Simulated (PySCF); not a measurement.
# Continuum solvent and chemical shifts

Mapped SMILES: `[CH3:1][CH2:2][O:3][c:4]1[cH:5][cH:6][cH:7][cH:8][c:9]1[Cl:10]`. Each H is labelled by its parent atom.

GIAO PBE0/pcSseg-1 in PySCF 2.14.0 with density-fitted response routines on one PBE0-D3(BJ)/def2-SVP conformer, non-relativistic, equivalent nuclei averaged. Solvents enter as an IEF-PCM continuum (cyclohexane with ε = 2.0, water with ε = 78.4) around the gas-phase geometry. Shifts are referred to TMS computed in the same medium.

In cyclohexane, δ in ppm: C4 158.7, C8 137.3, C6 133.3, C9 132.5, C7 124.9, C5 114.9, C2 62.5, C1 13.7, H(C8) 7.52, H(C6) 7.31, H(C7) 7.01, H(C5) 6.84, H(C2) 4.28, H(C1) 1.28. Dipole moment 3.22 D.

Problem. How does each δ change in the more polar medium?

Solution. 
| atoms | environment | Δδ, water |
| --- | --- | --- |
| C4 | aromatic carbon bearing oxygen | +0.5 |
| C8 | aromatic CH | +0.5 |
| C6 | aromatic CH | +2.2 |
| C9 | aromatic carbon bearing chlorine | -1.4 |
| C7 | aromatic CH | +1.3 |
| C5 | aromatic CH | +2.3 |
| C2 | sp3 CH2 bonded to O | +1.0 |
| C1 | methyl carbon | +0.4 |
| H(C8) | hydrogen on an aromatic CH | +0.12 |
| H(C6) | hydrogen on an aromatic CH | +0.23 |
| H(C7) | hydrogen on an aromatic CH | +0.18 |
| H(C5) | hydrogen on an aromatic CH | +0.33 |
| H(C2) | hydrogen on an sp3 CH2 bonded to O | +0.13 |
| H(C1) | hydrogen on a methyl carbon | +0.02 |

Changes are relative to cyclohexane. The dipole moment becomes 3.89 D in water.

Problem. Which nuclei move most (in ppm), and what does the model miss?

Solution. C5 (aromatic CH, +2.3 ppm) in water. A continuum only polarises the solute; specific hydrogen bonds, the anisotropy of aromatic solvents and changes of geometry or conformer are outside it.

Timing: of two timed runs behind this (PBE0/pcSseg-1 NMR shielding; inputs of 19 atoms), the shorter needed 2.4 min of wall time and the longer 3 min, on one thread (processor not recorded).
